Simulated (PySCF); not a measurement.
## Radial density of U (uranium, neutral)

r2SCAN, [Rn] 5f3 6d3, one real determinant (an excited configuration). Calculation: PySCF 2.14, in cc-pVDZ-X2C (9s8p6d4f1g, 100 functions); the spin-free X2C one-electron Hamiltonian (Gaussian nucleus).

| r (bohr) | 4πr²ρ (e/bohr) | 4πr²(ρα − ρβ) |
| --- | --- | --- |
| 0.0110 | 131.1 | -0.0006 |
| 0.0185 | 116.7 | -0.0013 |
| 0.0311 | 162.0 | 0.0009 |
| 0.0523 | 168.5 | 0.0190 |
| 0.0879 | 150.0 | 0.0672 |
| 0.148 | 151.2 | 0.2547 |
| 0.249 | 115.7 | 0.5624 |
| 0.418 | 75.83 | 0.0116 |
| 0.704 | 37.65 | 1.3449 |
| 1.18 | 14.72 | 2.2273 |
| 1.99 | 6.262 | 1.6978 |
| 3.35 | 1.242 | 0.9433 |
| 5.63 | 0.2172 | 0.2152 |
| 9.48 | 0.002653 | 0.0026 |

Densities and radii are taken from the X2C orbitals without a picture-change correction, which distorts them close to the nucleus.

⟨L²⟩ = 46.43 against 90 for a pure M term, so this real determinant mixes terms. Spin-orbit coupling, absent here, splits the open shell strongly.
